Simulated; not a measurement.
A set of 12 reactions (ligand exchange), with CCSD(T)/CBS values in kJ/mol:

```json
{"reaction": "`F[SiH2][SiH3]` + NH₃ → `N[SiH2]F` + SiH₄", "ΔE": "-80.6"}
{"reaction": "`CN[Si](F)(F)F` + HI → `F[Si](F)(F)I` + CH₃NH₂", "ΔE": "6.5"}
{"reaction": "`C=C[SiH2][SiH2]F` + `N[SiH](Cl)Cl` → `C=C[SiH2]N[SiH](Cl)Cl` + `F[SiH3]`", "ΔE": "-71.5"}
{"reaction": "`O=C=NB(F)F` + HCl → `FB(F)Cl` + `N=C=O`", "ΔE": "20.9"}
{"reaction": "`F[SiH2][SiH3]` + CH₃OH → `CO[SiH2][SiH3]` + H–F", "ΔE": "35.3"}
{"reaction": "`CC[N](C)[GaH][Cl]` + CH₃SH → `C[S][GaH][Cl]` + `CCNC`", "ΔE": "-40.8"}
{"reaction": "`B[SiH2]OC` + `[OH][Al]([Cl])[Cl]` → `B[O][Al]([Cl])[Cl]` + `CO[SiH3]`", "ΔE": "-160.1"}
{"reaction": "`[GaH2][GaH2]` + `[OH][SbH2]` → `[GaH2][O][SbH2]` + `[GaH3]`", "ΔE": "-38.5"}
{"reaction": "`BO[SiH2]B` + H–F → `BO[SiH2]F` + BH₃", "ΔE": "-167.9"}
{"reaction": "`CC(Br)BS` + PH₃ → `PBS` + `CCBr`", "ΔE": "-13.9"}
{"reaction": "`O[SiH2][SiH]([SiH3])S` + HCl → `O[SiH2][SiH](S)Cl` + SiH₄", "ΔE": "-93.2"}
{"reaction": "`[NH2][In]([Cl])[O][SiH3]` + H₂S → `[SiH3][O][In]([SH])[Cl]` + NH₃", "ΔE": "-78.2"}
```

Program: an electronic-structure code. Geometries: PBE0-D4/def2-TZVP. ΔE: electronic, gas phase. CBS: MP2 limit from def2 TZ/QZ plus the TZ coupled-cluster correction, frozen cores. This one scheme is used for every species. DFT in def2-TZVPP. B3LYP here is the variant with VWN-RPA as its local correlation; programs differ in this. Elements past krypton have def2 core potentials. For Br, Ga, I, In, Sb outer-core shells are correlated without core-valence functions, which leaves a few kJ/mol of doubt a bond. Scalar relativity is left out up to krypton. One conformer a species, not always the lowest.

Problem. Give the mean, mean absolute and largest difference (level minus CCSD(T)/CBS, kJ/mol) for: r2SCAN-D4, PBE0-D4, B3LYP-D4, ωB97X-V, ωB97M-V, PBE, PBE0, B3LYP, MP2/def2-TZVPP, SCS-MP2/def2-TZVPP, CCSD/def2-TZVPP, SCS-MP2/def2-QZVPP, HF/CBS(def2), MP2/CBS(def2). (Best estimate.)

Solution. The calculation gave: 
```
             level  mean  mean absolute  largest
         r2SCAN-D4  -0.2            3.5      9.3
           PBE0-D4   3.4            7.8     15.4
          B3LYP-D4  -0.4            2.5     -5.9
           ωB97X-V  -0.2            2.6     -5.3
           ωB97M-V  -2.1            3.5     -6.9
               PBE   5.8           12.3     31.7
              PBE0   3.5            9.3     23.4
             B3LYP  -0.1            6.3     15.9
    MP2/def2-TZVPP  -4.3            5.6    -13.5
SCS-MP2/def2-TZVPP  -4.2            6.6    -14.7
   CCSD/def2-TZVPP   0.5            3.0     10.5
SCS-MP2/def2-QZVPP  -4.7            5.7    -13.1
      HF/CBS(def2)  -8.0           14.3    -33.1
     MP2/CBS(def2)  -5.0            5.2     -9.2
```

The largest T1 diagnostic in the set is 0.018, for `N=C=O` (customary mark 0.02).

CCSD(T)/CBS is a level of theory with its own doubt, and the functionals carry their triple-zeta basis error, so these figures describe this set and don't rank the functionals.

Wall times of runs on species here (2 to 15 atoms): PBE0-D4/def2-TZVPP single point (43 runs), 0.15 to 11 s each on 2 to 4 threads, plus one NVIDIA H100 GPU for 2 of the runs; r2SCAN-D4/def2-TZVPP single point (43 runs), 0.45 to 14 s each on 2 to 4 threads, plus one NVIDIA H100 GPU for 2 of the runs; wB97X-V/def2-TZVPP single point (43 runs), 0.4 to 17 s each on 2 to 4 threads, plus one NVIDIA H100 GPU for 2 of the runs; CCSD(T)/def2-QZVPP single point (13 runs), 0.75 to 87 s each on 2 to 4 threads; MP2/def2-QZVPP single point (30 runs), 4.4 to 41 s each on 2 to 4 threads, plus one NVIDIA H100 GPU for 3 of the runs; PBE0-D4/def2-TZVP vibrational analysis (37 runs), 1.2 s to 3.5 min each on 2 to 4 threads. They ran on various AMD EPYC, Arm Neoverse and Intel Xeon processors (where recorded). Some hosts and some GPUs were shared, and the program was a development build.
